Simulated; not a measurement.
Results of a calculation; reference values are marked as such.
Cl V, configuration [Ne] 3s2 3p1. Code: a radial shooting solver on a logarithmic mesh with Libxc functionals. Model: non-relativistic Kohn-Sham, PBE, spin-polarised, spherical densities, point nucleus; open shells are filled with parallel spins first.

Normalised radial functions P(r) = r R(r), r in bohr:

r          2s up    3p up
0.01099   0.3466   0.0063
0.01397   0.4178   0.0099
0.01775   0.4960   0.0154
0.02257   0.5770   0.0240
0.02869   0.6534   0.0368
0.03648   0.7131   0.0557
0.04637   0.7388   0.0830
0.05895   0.7080   0.1209
0.07494   0.5952   0.1715
0.09526   0.3781   0.2352
0.1211    0.0476   0.3088
0.1527   -0.3640   0.3812
0.1942   -0.8325   0.4414
0.2468   -1.2544   0.4622
0.3138   -1.5204   0.4140
0.3989   -1.5481   0.2722
0.5071   -1.3297   0.0313
0.6446   -0.9499  -0.2818
0.8195   -0.5492  -0.6022
1.042    -0.2480  -0.8414
1.324    -0.0827  -0.9098
1.67     -0.0199  -0.7814
2.123    -0.0028  -0.5197
2.699    -0.0002  -0.2601
3.431    0.0000  -0.0916
4.362    0.0000  -0.0207
5.545    0.0000  -0.0027

2s up: eigenvalue -314.74 eV, 1 radial node at r = 0.125 bohr, <r> = 0.445 bohr, 90 % of the charge inside 0.695 bohr. 3p up: eigenvalue -60.351 eV, 1 radial node at r = 0.520 bohr, <r> = 1.44 bohr, 90 % of the charge inside 2.16 bohr.

Timing: the run behind this took 0.09 s on one thread (processor not recorded).
